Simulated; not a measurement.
The gradient vanishes at this geometry of GeI2 (point group D∞h).

```xyz
3

Ge     0.0000     0.0000     0.0000
I      0.0000     0.0000     2.6886
I      0.0000     0.0000    -2.6886
```
Charge 0, spin multiplicity 1.

### Question
Minimum or saddle, according to PBE0/def2-TZVP with def2 ECPs, restricted as run?

### Answer
Saddle of order 2, 113i, 113i cm⁻¹. Modes (cm⁻¹): 113i, 113i, 135, 204. The lowest imaginary mode moves mainly Ge1. Stepping along it and relaxing lowers the energy by 1.41 eV: the bonds are kept, in a shape that is bent, 102° (that point against this one: Ge–I 2.55 against 2.69 Å; sorted bond angles differing by up to 78°), and the point group is then C2v (minimum).
